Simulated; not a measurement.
`CC[AsH]OC`. Total charge 0; spin multiplicity 1. Correlated methods include outer-core shells of As, which these sets cover unevenly. Scalar relativity is left out up to krypton.

```xyz
14

C     0.0848   -0.9788   -1.8924
C     0.8515   -1.1858   -0.5987
As    1.0459    0.4872    0.4014
O    -0.6623    0.4811    0.9795
C    -1.1087    1.6657    1.5934
H    -0.9171   -0.5929   -1.6925
H    -0.0242   -1.9184   -2.4402
H     0.5919   -0.2679   -2.5501
H     1.8630   -1.5597   -0.7846
H     0.3480   -1.8988    0.0570
H     1.6727   -0.1806    1.6378
H    -0.6685    1.8028    2.5898
H    -2.1925    1.5893    1.7071
H    -0.8845    2.5566    0.9929
```

**Question.** Give the diagnostics of a CCSD(T)/def2-TZVPP run (frozen core). (Estimate.)

**Answer.** The calculation gave: T1 = 0.0112, largest single amplitude 0.018, largest double 0.032, (T) share of the correlation energy 3.7 %, 9 CCSD cycles. The RHF solution is stable towards an unrestricted one. T1 lies under the customary mark of 0.02 for closed shells.
